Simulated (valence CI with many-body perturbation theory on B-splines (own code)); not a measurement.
## Hs VI: electric-dipole lines

Level of theory: configuration interaction combined with many-body perturbation theory (CI+MBPT): three valence electrons over a frozen Dirac-Fock core [Rn] 5f14, a basis of 9 s, 9 p, 10 d, 8 f, 5 g, 3 h, 1 i functions for each j, with the one-electron correlation potential Σ1 (screened to all orders), the two-electron term Σ2, the three-electron term Σ3, Breit, model QED; selected single and double excitations, second order for the rest, scaled by the run's own slope (own B-spline code, finite nucleus).

No measured levels were compared; by estimate terms of the open shell hold to 2 to 4 % of their energy, and close levels can change places; different configurations can be misplaced against each other by 1,000 to 8,000 cm⁻¹. Core correlation moves these levels by up to 19000 cm⁻¹, and in measured spectra 5 to 20 % of such shifts remained as error; rates that hang on mixing are uncertain with them.

Lines 51 to 100 of 239 in falling wavelength, among levels below 24.538 eV, chosen from the strongest by gf and those to the six lowest levels. Wavelengths and rates use the calculated energies, so an error of 2000 cm⁻¹ moves a line at 992.8 Å by 2 % and its rate by three times that or more. Electric multipoles are in the length gauge, E1 and E2 with the static RPA response of the core. Weak lines are less certain than strong ones. Lines between different terms over intervals too small for the method are left out, as are lines whose strength nearly cancels. Where a level lies close to another of its J and parity, the split of strength between their lines is uncertain. The highest levels of a list are the least certain.

Levels are named by their leading jj configuration (3d3/2^4 stands for four electrons in 3d with j = 3/2), which in mixed levels can hold well under half, so a name can repeat and another be missing. Letters in brackets count levels of one name in rising energy.

| λ vac (Å) | Upper | Lower | A (s⁻¹) | log gf | Branch % |
| --- | --- | --- | --- | --- | --- |
| 992.8 | (6d3/2^2 7p1/2) J=5/2 | (6d3/2^2 6d5/2) J=5/2 [a] | 2.80e+06 | -2.61 | 0.2 |
| 987.4 | (6d3/2^2 7p1/2) J=3/2 | (6d3/2^2 6d5/2) J=1/2 | 1.79e+07 | -1.98 | 0.5 |
| 959.7 | (6d3/2^2 7p1/2) J=3/2 | (6d3/2^2 6d5/2) J=3/2 | 1.75e+07 | -2.01 | 0.5 |
| 958.2 | (6d3/2 6d5/2 7p1/2) J=5/2 [b] | (6d3/2 6d5/2^2) J=3/2 [a] | 1.52e+08 | -0.90 | 3.9 |
| 956.2 | (6d3/2^2 7p3/2) J=7/2 | (6d3/2 6d5/2 7s) J=5/2 [a] | 1.81e+08 | -0.70 | 1.9 |
| 932.4 | (6d5/2^2 7p1/2) J=9/2 | (6d3/2 6d5/2 7s) J=7/2 [a] | 1.28e+08 | -0.78 | 3.6 |
| 918.3 | (6d3/2^2 7p1/2) J=3/2 | (6d3/2^2 6d5/2) J=5/2 [a] | 1.88e+05 | -4.02 | 0.0 |
| 891.1 | (6d3/2^2 7p1/2) J=1/2 | (6d3/2^2 6d5/2) J=1/2 | 8.42e+07 | -1.70 | 2.4 |
| 868.4 | (6d3/2^2 7p1/2) J=1/2 | (6d3/2^2 6d5/2) J=3/2 | 6.81e+07 | -1.81 | 1.9 |
| 865.9 | (6d5/2^2 7p1/2) J=7/2 | (6d3/2 6d5/2^2) J=7/2 [b] | 1.77e+08 | -0.80 | 4.2 |
| 863.9 | (6d3/2 6d5/2 7p3/2) J=7/2 [b] | (6d5/2^3) J=5/2 | 2.80e+08 | -0.60 | 2.8 |
| 863.5 | (6d5/2^2 7p1/2) J=1/2 | (6d3/2 6d5/2^2) J=3/2 [b] | 7.24e+08 | -0.79 | 13.0 |
| 862.3 | (6d3/2^2 7p1/2) J=5/2 | (6d3/2^3) J=3/2 | 5.04e+08 | -0.47 | 38.4 |
| 861.6 | (6d3/2 6d5/2 7p1/2) J=7/2 [a] | (6d3/2^2 6d5/2) J=9/2 | 4.33e+08 | -0.41 | 19.7 |
| 861.2 | (6d3/2 6d5/2 7p1/2) J=7/2 [b] | (6d3/2^2 6d5/2) J=5/2 [b] | 6.79e+08 | -0.22 | 16.2 |
| 861.2 | (6d5/2^2 7p1/2) J=5/2 | (6d3/2 6d5/2^2) J=7/2 [b] | 3.78e+08 | -0.60 | 10.9 |
| 853.2 | (6d3/2 6d5/2 7p1/2) J=3/2 [b] | (6d3/2^2 6d5/2) J=5/2 [b] | 6.71e+08 | -0.53 | 16.6 |
| 848.5 | (6d3/2 6d5/2 7p1/2) J=7/2 [a] | (6d3/2^2 6d5/2) J=7/2 | 2.91e+08 | -0.60 | 13.3 |
| 847.4 | (6d3/2 7s 7p1/2) J=1/2 | (6d3/2^2 7s) J=1/2 | 7.40e+08 | -0.80 | 7.0 |
| 844.2 | (6d5/2 7s 7p1/2) J=5/2 | (6d3/2 6d5/2 7s) J=5/2 [b] | 3.69e+08 | -0.63 | 11.1 |
| 842.3 | (6d3/2 6d5/2 7p1/2) J=5/2 [a] | (6d3/2^2 6d5/2) J=7/2 | 1.79e+07 | -1.94 | 0.6 |
| 840.3 | (6d5/2^2 7p1/2) J=7/2 | (6d3/2 6d5/2^2) J=5/2 [a] | 7.13e+08 | -0.22 | 16.8 |
| 839.4 | (6d3/2 6d5/2 7p3/2) J=9/2 | (6d3/2 6d5/2 7s) J=9/2 | 1.43e+08 | -0.82 | 2.0 |
| 831.2 | (6d3/2 6d5/2 7p3/2) J=5/2 | (6d3/2 6d5/2 7s) J=5/2 [b] | 4.02e+08 | -0.60 | 4.3 |
| 830.8 | (6d3/2^2 7p3/2) J=7/2 | (6d3/2 6d5/2^2) J=5/2 [b] | 5.52e+08 | -0.34 | 5.8 |
| 828.6 | (6d3/2 6d5/2 7p1/2) J=5/2 [a] | (6d3/2^2 6d5/2) J=3/2 | 9.05e+08 | -0.25 | 29.8 |
| 826.2 | (6d3/2^2 7p3/2) J=5/2 | (6d3/2 6d5/2^2) J=7/2 [b] | 3.53e+08 | -0.66 | 4.5 |
| 824.6 | (6d3/2 6d5/2 7p3/2) J=3/2 | (6d3/2 6d5/2 7s) J=5/2 [b] | 6.29e+08 | -0.59 | 7.6 |
| 819.5 | (6d5/2^2 7p1/2) J=9/2 | (6d3/2 6d5/2^2) J=11/2 | 1.16e+09 | 0.07 | 32.7 |
| 816.2 | (6d3/2 6d5/2 7p3/2) J=7/2 [a] | (6d3/2 6d5/2 7s) J=5/2 [a] | 9.88e+08 | -0.10 | 13.4 |
| 811.9 | (6d3/2 6d5/2 7p1/2) J=3/2 [a] | (6d3/2^2 6d5/2) J=1/2 | 1.14e+09 | -0.35 | 36.9 |
| 808.0 | (6d5/2^2 7p1/2) J=5/2 | (6d3/2 6d5/2^2) J=3/2 [a] | 3.82e+08 | -0.65 | 11.0 |
| 807.6 | (6d3/2 6d5/2 7p3/2) J=5/2 | (6d3/2 6d5/2 7s) J=5/2 [a] | 8.70e+08 | -0.29 | 9.3 |
| 805.6 | (6d3/2^2 7p1/2) J=3/2 | (6d3/2^3) J=3/2 | 2.73e+09 | 0.03 | 73.9 |
| 804.8 | (6d3/2 7s 7p1/2) J=5/2 | (6d3/2 6d5/2^2) J=5/2 [b] | 7.98e+08 | -0.33 | 14.2 |
| 804.1 | (6d3/2 6d5/2 7p3/2) J=7/2 [b] | (6d3/2 6d5/2 7s) J=5/2 [b] | 1.67e+09 | 0.11 | 16.7 |
| 803.2 | (6d3/2 6d5/2 7p1/2) J=7/2 [a] | (6d3/2^2 6d5/2) J=5/2 [a] | 4.60e+08 | -0.45 | 21.0 |
| 801.7 | (6d3/2 6d5/2 7p3/2) J=7/2 [b] | (6d3/2 6d5/2 7s) J=9/2 | 4.11e+08 | -0.50 | 4.1 |
| 801.4 | (6d3/2 6d5/2 7p3/2) J=3/2 | (6d3/2 6d5/2 7s) J=5/2 [a] | 1.06e+09 | -0.39 | 12.8 |
| 797.6 | (6d3/2 6d5/2 7p1/2) J=5/2 [a] | (6d3/2^2 6d5/2) J=5/2 [a] | 1.12e+09 | -0.19 | 36.7 |
| 796.1 | (6d3/2 6d5/2 7p1/2) J=9/2 | (6d3/2^2 6d5/2) J=9/2 | 1.58e+09 | 0.18 | 57.3 |
| 796.1 | (6d3/2 7s 7p1/2) J=3/2 [b] | (6d3/2 6d5/2^2) J=5/2 [b] | 9.79e+08 | -0.43 | 19.2 |
| 795.8 | (6d3/2 6d5/2 7p1/2) J=1/2 | (6d3/2^2 6d5/2) J=1/2 | 5.64e+08 | -0.97 | 16.2 |
| 794.8 | (6d3/2 7s 7p1/2) J=3/2 [a] | (6d3/2^2 7s) J=3/2 | 7.07e+08 | -0.57 | 38.2 |
| 793.1 | (6d3/2 6d5/2 7p1/2) J=3/2 [a] | (6d3/2^2 6d5/2) J=3/2 | 1.78e+08 | -1.17 | 5.8 |
| 788.4 | (6d5/2^2 7p1/2) J=3/2 | (6d3/2 6d5/2^2) J=3/2 [a] | 1.34e+09 | -0.30 | 30.1 |
| 785.0 | (6d3/2 6d5/2 7p1/2) J=9/2 | (6d3/2^2 6d5/2) J=7/2 | 2.35e+08 | -0.66 | 8.5 |
| 784.9 | (6d3/2^2 7p3/2) J=3/2 [a] | (6d3/2 6d5/2^2) J=3/2 [a] | 7.30e+08 | -0.57 | 7.3 |
| 782.0 | (6d3/2 6d5/2 7p3/2) J=7/2 [b] | (6d3/2 6d5/2 7s) J=5/2 [a] | 5.62e+08 | -0.38 | 5.6 |
| 781.9 | (6d3/2 6d5/2 7p1/2) J=5/2 [b] | (6d3/2^2 6d5/2) J=7/2 | 1.45e+09 | -0.10 | 36.6 |

The run behind this needed 4.3 min of wall time on one thread of Intel Xeon at 2.3 GHz. The host was shared with other jobs.
